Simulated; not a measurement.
cis-MoO2(S2COMe)2 (C4H6MoO4S4). Total charge 0; singlet. Geometry PBE-D4/def2-SVP, basis def2-TZVP.

Cartesian coordinates in Å:
```
Mo 1.6313 1.3367 0.1506
O 1.8579 3.0226 0.1244
O 3.1568 0.5972 -0.0308
S -1.0618 1.6275 -0.1613
C -0.7197 1.1183 -1.7314
O -1.6988 1.0473 -2.6231
C -1.4034 0.6385 -3.9679
S 0.9146 0.6759 -2.1378
H -2.3591 0.7013 -4.5171
H -0.6519 1.3155 -4.4235
H -1.0192 -0.4019 -3.9839
S 1.0682 1.2650 2.5517
C 0.5919 -0.3995 2.3931
O 0.2213 -0.9799 3.5266
C -0.2038 -2.3512 3.4876
S 0.6084 -1.1395 0.8786
H -0.4631 -2.6126 4.5285
H -1.0850 -2.4635 2.8233
H 0.6155 -2.9976 3.1124
```

```tsv
run	HOMO (eV)	LUMO (eV)
A	-7.46	-2.90
B	-6.17	-3.56
C	-6.36	-3.78
D	-7.28	-2.88
```

In the def2 sets Mo takes a core potential; there is no spin–orbit coupling. Single mean-field runs in def2-TZVP are fitted with def2-universal-jkfit.

Task: The runs used LDA (SPW92), PBE, PBE0, r2SCAN0. Estimate which is which.

Result: A r2SCAN0 (25 % exact exchange); B PBE (0 % exact exchange); C LDA (SPW92) (0 % exact exchange); D PBE0 (25 % exact exchange). Exact exchange lowers occupied and raises empty levels; among semilocal functionals meta-GGAs tend to open the gap a little, and such runs are hard to tell apart. The gap grows from 2.57 eV (LDA (SPW92)) to 4.56 eV (r2SCAN0). The restricted singlet is unstable towards broken spin symmetry in Hartree–Fock (as tested in another run); at r2SCAN0-D4/def2-TZVP, LDA (SPW92)/def2-TZVP, PBE0-D4/def2-TZVP this wasn't settled.

Run times: 4 timed runs behind this (inputs of 19 atoms) took 4.6 to 7 s of wall time each, on one NVIDIA H100 GPU, with 2 threads of AMD EPYC 7R13. For example: PBE0-D4/def2-TZVP single point, 4.6 s; PBE-D4/def2-TZVP single point, 4.9 s; r2SCAN0-D4/def2-TZVP single point, 5.5 s. Each time covers all that its run computed. The hosts and some GPUs were shared, and the program was a development build.
